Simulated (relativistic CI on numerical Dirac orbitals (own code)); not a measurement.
Fm4+ (5f10) in a crystal field

Calculated by Dirac-Coulomb-Breit CI, orbitals from a KLI potential per configuration, a model potential for QED, valence Slater integrals scaled by 0.85, one configuration in a parametric crystal field (own radial code).

Field parameters in Wybourne normalisation; cubic f-shell fields have B⁴₄ = √(5/14) B⁴₀ and B⁶₄ = −√(7/2) B⁶₀. The field is a parameter set, without covalency.

S is read from ⟨S²⟩ = S(S + 1).

Powder χT (cm³ K mol⁻¹) by Van Vleck's formula, with temperature-independent terms:

| Field | 2 K | 5 K | 10 K | 20 K | 50 K | 100 K | 200 K | 300 K |
| --- | --- | --- | --- | --- | --- | --- | --- | --- |
| C2v, B20 = 2290, B22 = -680, B40 = 1040, B42 = -400, B44 = -770, B60 = -2250, B62 = 1370, B64 = 1050, B66 = 1150 cm⁻¹ | 3.14 | 6.35 | 8.16 | 9.31 | 10.4 | 11.2 | 12.1 | 12.5 |
| C2v, B20 = -2660, B22 = -1190, B40 = 1250, B42 = 140, B44 = -90, B60 = -1620, B62 = 1380, B64 = -950, B66 = 830 cm⁻¹ | 1.53 | 3.73 | 6.17 | 8.21 | 10.4 | 11.7 | 12.5 | 12.8 |
| D3h, B20 = 1860, B40 = -2500, B60 = -70, B66 = 180 cm⁻¹ | 6.52 | 7.98 | 9.44 | 11.1 | 12.4 | 12.9 | 13.1 | 13.2 |
| Oh, B40 = -1560, B60 = 1070 cm⁻¹ | 9.42 | 9.47 | 9.58 | 9.86 | 10.7 | 11.5 | 12.4 | 12.7 |
| Oh, B40 = 1540, B60 = 2200 cm⁻¹ | 0.749 | 1.87 | 3.73 | 6.7 | 9.59 | 10.5 | 11.2 | 11.8 |
| Oh, B40 = 4460, B60 = 1630 cm⁻¹ | 0.55 | 1.37 | 2.75 | 5.34 | 9.27 | 10.7 | 11.6 | 12.1 |

Q: For C2v, B20 = 2290, B22 = -680, B40 = 1040, B42 = -400, B44 = -770, B60 = -2250, B62 = 1370, B64 = 1050, B66 = 1150 cm⁻¹: what effective moment follows at 300 K?

A: μ_eff = √(8χT) = 10.02 μB. The LS value g√(J(J + 1)) of the free ion's 5I_8 level is 10.61 μB. The level holds only 74 % of that term, so intermediate coupling accounts for much of any difference.
